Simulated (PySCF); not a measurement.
Field gradients from PBE0/pcSseg-1 densities (PySCF, non-relativistic) at PBE0-D3(BJ)/def2-SVP geometries, isolated species, one conformer each; χzz is the principal value of largest magnitude, with Q(14N) = 0.02044 b, Q(11B) = 0.04059 b, Q(35Cl) = −0.0817 b. A larger basis could move these couplings by a tenth or more.

Question: Rank these 14N sites by the size of the quadrupole coupling, smallest first.
A. The nitrogen bonded to Al and 3 C of `C[N+](C)(C)[AlH2-][Cl]`
B. The nitrogen bonded to B and 3 C of `C=CCC[N@+]1(C)[BH2-]CCC1`
C. The cyano nitrogen of `N#C[SiH2]C=O`
D. The nitrogen bridging silicon atoms of `BN([SiH3])[SiH2]Br`
E. The ammonium nitrogen of `C[N+]1(C)CCCCC1`

Answer: E (0.261 MHz), D (0.856 MHz), B (3.051 MHz), A (3.866 MHz), C (5.518 MHz).

Question: Rank these 11B sites by the size of the quadrupole coupling, smallest first.
A. The four-coordinate boron of `C[N+]1(C)[BH2-]C[C@H](C2CC2)C1`
B. The four-coordinate boron of `C=CC[C@@H]1C[BH2-][N+](C)(C)C1`
C. The three-coordinate boron of `BN([SiH3])[SiH2]Br`

Answer: B (2.409 MHz), A (2.569 MHz), C (4.497 MHz).

Question: Rank these 35Cl sites by the size of the quadrupole coupling, smallest first.
A. The chlorine bonded to Al of `C[N+](C)(C)[AlH2-][Cl]`
B. The vinyl chlorine of `F[C@H]1C=C(Cl)C1`
C. The chlorine of a CCl3 group of `Cl[C](Cl)(Cl)[Ga@H-]1[O]C=CC=[O+]1`

Answer: A (24.19 MHz), B (71.74 MHz), C (79.14 MHz).

All sites together:

```tsv
nucleus	site	Vzz (au)	η	χzz (MHz)
14N	the nitrogen bonded to B and 3 C of C=CCC[N@+]1(C)[BH2-]CCC1	-0.635	0.08	-3.051
14N	the ammonium nitrogen of C[N+]1(C)CCCCC1	-0.054	0.30	-0.261
14N	the nitrogen bonded to Al and 3 C of C[N+](C)(C)[AlH2-][Cl]	-0.805	0.03	-3.866
14N	the cyano nitrogen of N#C[SiH2]C=O	-1.149	0.02	-5.518
14N	the nitrogen bridging silicon atoms of BN([SiH3])[SiH2]Br	-0.178	0.83	-0.856
11B	the four-coordinate boron of C=CC[C@@H]1C[BH2-][N+](C)(C)C1	0.253	0.02	2.409
11B	the four-coordinate boron of C[N+]1(C)[BH2-]C[C@H](C2CC2)C1	0.269	0.01	2.569
11B	the three-coordinate boron of BN([SiH3])[SiH2]Br	0.472	0.17	4.497
35Cl	the chlorine of a CCl3 group of Cl[C](Cl)(Cl)[Ga@H-]1[O]C=CC=[O+]1	4.123	0.01	-79.14
35Cl	the vinyl chlorine of F[C@H]1C=C(Cl)C1	3.737	0.15	-71.74
35Cl	the chlorine bonded to Al of C[N+](C)(C)[AlH2-][Cl]	1.260	0.19	-24.19
```

Timing: 9 timed runs behind this (PBE0/pcSseg-1 NMR shielding; inputs of 8 to 28 atoms) needed 7.8 to 64 s of wall time each (median 40 s), on one thread of various AMD EPYC, Arm Neoverse and Intel Xeon processors (where recorded). Some hosts were shared with other jobs, which can slow a run.
